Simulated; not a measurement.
Reaction (ligand exchange at a Zn–C bond): `[CH3][Zn][CH2]C=O` + NH₃ → `[NH2][Zn][CH2]C=O` + CH₄

Program: an electronic-structure code. Geometries: PBE0-D4/def2-TZVP. ΔE: electronic, gas phase. CCSD(T)/CBS is the MP2 limit (def2-TZVPP, def2-QZVPP) plus CCSD(T) − MP2 in def2-TZVPP, frozen cores. This one scheme is used for every species. Functionals use def2-TZVPP. B3LYP here is the variant with VWN-RPA as its local correlation; programs differ in this. Scalar relativity is left out up to krypton. One conformer a species, not always the lowest.

Problem. Is it downhill or uphill in electronic energy at CCSD(T)/CBS, and by how much? (Best estimate.)

Solution. The calculation gave: Downhill: ΔE = -0.37 eV.

Problem. What do these levels give: ωB97M-V, B3LYP, MP2/def2-TZVPP, CCSD(T)/def2-TZVPP, HF/def2-QZVPP, MP2/CBS(def2)? (An estimate is asked.)

Solution. The calculation gave: ωB97M-V -0.34, B3LYP -0.37, MP2/def2-TZVPP -0.38, CCSD(T)/def2-TZVPP -0.37, HF/def2-QZVPP -0.44, MP2/CBS(def2) -0.38 eV.

Largest T1 diagnostic among the species: 0.016.

In def2-TZVPP, CCSD(T) changes the Hartree–Fock value by +0.06 eV (the triples alone add +0.01 eV) and MP2 changes it by +0.04 eV.

Wall times of runs on species here: PBE0-D4/def2-TZVP relaxation (4 runs), 0.85 to 46 s each. They ran on 2 to 4 threads of AMD EPYC 7B13 or AMD EPYC 7R13 (where recorded), plus one NVIDIA H100 GPU for one of the runs. Some shared hosts and GPUs; development build.
